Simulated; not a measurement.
Input (B2PLYP/def2-TZVPD):

Input:
```yaml
crystal:
  periodic: [false, false, false]
  atoms:
    - {symbol: C, position_ang: [-3.98210726, 0.63216330, -0.45955939]}
    - {symbol: C, position_ang: [-2.60001668, 0.88139885, 0.13687309]}
    - {symbol: C, position_ang: [-1.56325110, -0.14769958, -0.30806280]}
    - {symbol: C, position_ang: [-0.17834444, 0.10089563, 0.28595714]}
    - {symbol: C, position_ang: [0.84086010, -0.93728598, -0.16771564]}
    - {symbol: S, position_ang: [2.51078603, -0.68903631, 0.51095912]}
    - {symbol: C, position_ang: [3.02433466, 0.70640635, -0.32164461]}
    - {symbol: H, position_ang: [-4.70239337, 1.38078583, -0.12503140]}
    - {symbol: H, position_ang: [-3.95074823, 0.66478570, -1.55131975]}
    - {symbol: H, position_ang: [-4.36381509, -0.34987123, -0.16994654]}
    - {symbol: H, position_ang: [-2.25447372, 1.88203078, -0.14172388]}
    - {symbol: H, position_ang: [-2.66489560, 0.87579376, 1.22957204]}
    - {symbol: H, position_ang: [-1.49709238, -0.14353216, -1.40187172]}
    - {symbol: H, position_ang: [-1.90672952, -1.15012325, -0.02851105]}
    - {symbol: H, position_ang: [0.17210485, 1.09652402, 0.00253363]}
    - {symbol: H, position_ang: [-0.23429935, 0.09347674, 1.37790264]}
    - {symbol: H, position_ang: [0.92270657, -0.96112084, -1.25658471]}
    - {symbol: H, position_ang: [0.55029079, -1.93682624, 0.16044335]}
    - {symbol: H, position_ang: [3.97380386, 1.13139841, -0.03664726]}
    - {symbol: H, position_ang: [2.53411302, 1.02598796, -1.22924780]}
basis:
  gaussian:
    orbitals: def2-TZVPD
hamiltonian:
  xc: {name: B2PLYP}
magnetization: {spin_polarized: true, initial_magnetization: 1}
correlation: {electrons: outside_noble_gas}
```

Output:

```
Functional definition: B2PLYP
integrals: 1.80 GiB planned
2675 factors; integrals over basis functions are off by at most 9.4e-4 eV
0.53 GiB of the device are held for the grids
2.95 GiB of device memory are held for the factors and their scratch space
mean field: 4.92 GiB planned
mean field evaluation 1: about -17240.2509 eV, gradient 4.6e1 eV
mean field evaluation 2: about -17240.3031 eV, gradient 4.6e1 eV
mean field evaluation 4: about -17250.5495 eV, gradient 3.9e0 eV
mean field evaluation 8: about -17250.6650 eV, gradient 5.9e-1 eV
mean field evaluation 16: about -17250.6735 eV, gradient 2.8e-3 eV
mean field -17250.67350353 eV, -633.9505583282 hartree, gradient 5.5e-6 eV, S^2 0.761837; 0 other end points of the search recorded, 0 dependent functions left out
11 core orbitals not correlated
reference -17250.67375324 eV, -633.9505675050 hartree; 22, 21 occupied and 352, 353 virtual orbitals, 2675 factors
second order -38.90054593 eV of doubles, -0.00000000 eV of singles
Total energy: -17261.17690064 eV, -634.3365510527 hartree
```

It need not be the lowest isomer of its formula.
